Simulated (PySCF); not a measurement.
C4H4F2O2, SMILES C=C1OC(C(F)F)O1. Heavy atoms are numbered as in [CH2:1]=[C:2]1[O:3][CH:4]([CH:5]([F:6])[F:7])[O:8]1. Hydrogens are named by the atom that carries them.

The structure is a stationary point at B3LYP-D3(BJ)/def2-SVP. This is a generated structure with no PubChem entry under its InChIKey; it may be hypothetical. One conformer was computed; it need not be the lowest.

Method: PBE/pcSseg-1 in PySCF.

GIAO shieldings, no solvent; atoms alike by connectivity are averaged. δ = σ(ref) − σ: ¹³C against TMS (σ = 182.0 ppm); ¹⁷O against H2O (σ = 334.3 ppm); ¹⁹F against CFCl3 (σ = 133.6 ppm); ¹H against TMS (σ = 31.49 ppm), references at their B3LYP-D3(BJ)/def2-TZVP geometries, non-relativistic.

```csv
nucleus,atoms,count,δ (ppm)
¹³C,C2,1,176.7
¹³C,C5 (CH),1,124.0
¹³C,C4 (CH),1,109.2
¹³C,C1 (CH2),1,58.2
¹⁷O,O3,2,184.8
¹⁹F,F6,2,-169.2
¹H,H on C5,1,6.13
¹H,H on C4,1,5.91
¹H,H on C1,2,3.80
```
